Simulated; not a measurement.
`B[SiH2]CF` + `CNC` → `BN(C)C` + `FC[SiH3]`  (cleavage of the B–Si bond)

Isolated molecules relaxed with PBE0-D4/def2-TZVP; ΔE leaves out vibrations. CCSD(T)/CBS adds triple-zeta CCSD(T) − MP2 to the extrapolated MP2 energy (def2 sets, frozen cores). Functionals use def2-TZVPP. Each species was taken in one conformer, which may not be the lowest.

Task: Is it downhill or uphill in electronic energy at CCSD(T)/CBS, and by how much? (Best estimate.)

Result: the program gave: Downhill: ΔE = -187.3 kJ/mol.

Task: What do these levels give: revPBE-D4, ωB97X-V, revPBE, r2SCAN0, RPA@PBE/def2-TZVPP, MP2/def2-TZVPP? (Best estimate.)

Result: Computed: revPBE-D4 -181.4, ωB97X-V -182.6, revPBE -174.6, r2SCAN0 -185.7, RPA@PBE/def2-TZVPP -187.5, MP2/def2-TZVPP -196.7 kJ/mol.

Largest T1 diagnostic among the species: 0.012.

Leaving LDA and LC-ωPBE aside and taking each functional with its dispersion term where it has one, the values, not all of them listed here, spread over 12.1 kJ/mol, from CAM-B3LYP-D4 to B97M-V. LDA lies −19.4 kJ/mol from PBE without D4. At CCSD(T), def2-SVP lies −17.5 kJ/mol from the extrapolated value and def2-TZVPP −1.5 kJ/mol. In def2-TZVPP, CCSD(T) changes the Hartree–Fock value by −12.3 kJ/mol (the triples alone add −3.3 kJ/mol) and MP2 changes it by −20.2 kJ/mol.

Wall-clock times of runs on species here (8 to 12 atoms): revPBE-D4/def2-TZVPP single point (4 runs), 1.4 to 4.9 s each; PBE0-D4/def2-TZVP vibrational analysis (4 runs), 55 s to 5 min each. They ran on 2 threads of Arm Neoverse V2 (where recorded). Some hosts were shared with other jobs. The program was a development build.
